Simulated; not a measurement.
Species: Ho+. Configuration: [Kr] 4d10 4f11 5s2 5p4 6s1 5d2 (not the ground configuration). Method: non-relativistic Kohn-Sham, LDA (Slater exchange, Perdew-Wang correlation), spin-polarised, spherical densities, point nucleus; open shells are filled with parallel spins first (spin-orbit coupling, left out, can overturn this in heavy ions); relativity is left out, which matters for an element this heavy; computed with a radial shooting solver on a logarithmic mesh with Libxc functionals.

Unscreened Slater integrals over Kohn-Sham orbitals (hartree). They are taken over the spin-up orbitals.

F0(6s,6s): 0.25136
F0(6s,5d): 0.29103
G2(6s,5d): 0.077972
F0(6s,4f): 0.32882
G3(6s,4f): 0.011217
F0(6s,5p): 0.31160
G1(6s,5p): 0.023299
F0(5d,5d): 0.39242
F2(5d,5d): 0.20054
F4(5d,5d): 0.13086
F0(5d,4f): 0.50954
F2(5d,4f): 0.11879
F4(5d,4f): 0.057053
G1(5d,4f): 0.056750
G3(5d,4f): 0.044915
G5(5d,4f): 0.033915
F0(5d,5p): 0.46130
F2(5d,5p): 0.21849
G1(5d,5p): 0.25713
G3(5d,5p): 0.15736
F0(4f,4f): 1.1905
F2(4f,4f): 0.55725
F4(4f,4f): 0.34793
F6(4f,4f): 0.24983
F0(4f,5p): 0.71521
F2(4f,5p): 0.23465
G2(4f,5p): 0.11755
G4(4f,5p): 0.091261
F0(5p,5p): 0.59025
F2(5p,5p): 0.31780

Derived for the open shells (J is the average intra-shell exchange parameter used in DFT+U). 4f: F4/F2 = 0.624, F6/F2 = 0.448, J = (286 F2 + 195 F4 + 250 F6)/6435 = 0.04502 hartree. 5p: J = F2/5 = 0.06356 hartree. 5d: Racah B = F2/49 - 5 F4/441 = 0.002609 hartree, C = 35 F4/441 = 0.01039 hartree, C/B = 3.98, F4/F2 = 0.653, J = (F2 + F4)/14 = 0.02367 hartree.

The run behind this took 0.29 s of wall time on one thread (processor not recorded).
